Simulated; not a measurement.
Values are calculated unless marked as measured or tabulated.
All-electron atom: the erbium ion Er47+ in [Ar] 3d2 4p1 (not the ground configuration). Code: a radial shooting solver on a logarithmic mesh with Libxc functionals. Model: Dirac Kohn-Sham, exchange-only LDA, spin-unpolarised, spherical densities, finite nucleus; open shells are shared between the two j in proportion to 2j + 1; Fermi nuclear charge, rms radius 5.2516 fm.

Radial electron density D(r) = 4 pi r^2 rho(r):

```
   r/bohr * D(r) (the largest magnitude, 113, reaches the edge; | marks zero)
 0.001905 |      *
 0.002403 |         *
 0.003055 |             *
 0.003883 |                  *
 0.004897 |                       *
 0.006225 |                              *
 0.007914 |                                    *
  0.01006 |                                          *
  0.01269 |                                             *
  0.01613 |                                             *
   0.0205 |                                          *
  0.02586 |                                        *
  0.03287 |                                         *
  0.04179 |                                               *
   0.0527 |                                                      *
    0.067 |                                                     *
  0.08517 |                                          *
   0.1074 |                             *
   0.1365 |                          *
   0.1736 |                             *
   0.2189 |                         *
   0.2783 |             *
   0.3538 |    *
   0.4461 | *
   0.5672 |*
    0.721 *
   0.9093 *
    1.156 *
```

D(r) has 3 maxima, at r = 0.0142, 0.0589, 0.181 bohr, and minima at 0.0273, 0.129 bohr, inside which lie 2.02, 10.79 electrons.

Timing: the run behind this needed 0.08 s (wall time) on one thread (processor not recorded).
